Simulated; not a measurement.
## What each rung costs, and what it gives

Saddle point of C$_{2}$H$_{7}$AlO$_{2}$, singlet (C₂H₇AlO₂ ([CH3][CH2][Al]([OH])[OH]) → AlH₃O₂ ([OH][AlH][OH]) + C₂H₄ (C=C); bonds formed: Al1–H4; bonds broken: Al1–C2, C3–H4), PBE0-D4/def2-TZVP structure:

```tsv
atom	x (Å)	y (Å)	z (Å)
Al1	-0.2057	-0.6810	0.3868
C2	-0.1996	1.3051	-0.3306
C3	0.9640	0.7571	-0.8719
H4	1.2264	-0.8924	-0.4463
O5	0.1763	-0.7800	2.0492
O6	-1.5469	-1.4241	-0.3716
H7	-1.0879	1.3802	-0.9463
H8	-0.1261	1.9378	0.5457
H9	1.9327	0.9736	-0.4369
H10	0.9938	0.4362	-1.9066
H11	-0.4899	-0.6373	2.7186
H12	-1.6371	-2.3749	-0.3900
```

Barriers are electronic and count from the start structure reached by relaxing down the imaginary mode.

Program: an electronic-structure code. Basis: as named in each row. Cores are frozen in the correlated methods. B3LYP uses VWN-RPA correlation. Extrapolation: Hartree–Fock as exp(−7.88 √X), correlation as X^−2.97.

Times are rough, for one single point on 8 threads of a shared host (Arm Neoverse V1).

The estimate by CCSD(T) at an estimated basis limit (MP2 extrapolated from triple and quadruple zeta, plus CCSD(T) − MP2 in triple zeta) is 46.28 kcal/mol.

| method | basis | time (s) | barrier (kcal/mol) | method less estimate |
| --- | --- | --- | --- | --- |
| HF | STO-3G | under 1 | 93.70 | 47.41 |
| PBE-D4 | STO-3G | under 1 | 68.99 | 22.71 |
| SPW92 | def2-SVP | under 1 | 38.28 | -8.00 |
| B3LYP-D4 | 6-31G | under 1 | 50.83 | 4.55 |
| PBE-D4 | def2-SVP | under 1 | 39.72 | -6.56 |
| PBE0-D4 | def2-SVP | under 1 | 43.49 | -2.79 |
| SPW92 | def2-TZVPP | under 1 | 39.52 | -6.76 |
| PBE-D4 | def2-TZVPP | 1 | 40.68 | -5.61 |
| BLYP-D4 | def2-TZVPP | 1 | 41.56 | -4.72 |
| B3LYP-D4 | def2-TZVPP | 2 | 44.04 | -2.24 |
| BHLYP-D4 | def2-TZVPP | 2 | 47.23 | 0.95 |
| PBE0-D4 | def2-TZVPP | 2 | 43.83 | -2.45 |
| CAM-B3LYP-D4 | def2-TZVPP | 2 | 46.29 | 0.01 |
| wB97M-V | def2-SVP | 2 | 44.88 | -1.40 |
| r2SCAN-D4 | def2-TZVPP | 2 | 41.01 | -5.27 |
| r2SCAN0-D4 | def2-TZVPP | 2 | 43.80 | -2.48 |
| CCSD(T) | def2-SVP | 3 | 46.91 | 0.63 |
| B2PLYP | def2-TZVPP | 3 | 45.81 | -0.47 |
| PBE-QIDH | def2-TZVPP | 3 | 46.75 | 0.46 |
| wB97X-V | def2-TZVPP | 4 | 46.40 | 0.11 |
| B97M-V | def2-TZVPP | 5 | 41.39 | -4.89 |
| wB97M-V | def2-TZVPP | 5 | 45.35 | -0.94 |
| RPA on PBE | def2-TZVPP | 6 | 44.19 | -2.10 |
| MP2 | def2-QZVPP | 13 | 48.12 | 1.83 |
| CCSD(T) | def2-TZVPP | 100 | 46.12 | -0.16 |

All methods are single points on the PBE0-D4 structures.

No T1 diagnostic of these runs exceeds 0.015.

Such eliminations are a main way in which metal alkyl precursors decompose in metal-organic vapour deposition.

Labels in which every atom is bracketed show which atoms are joined, not bond orders.
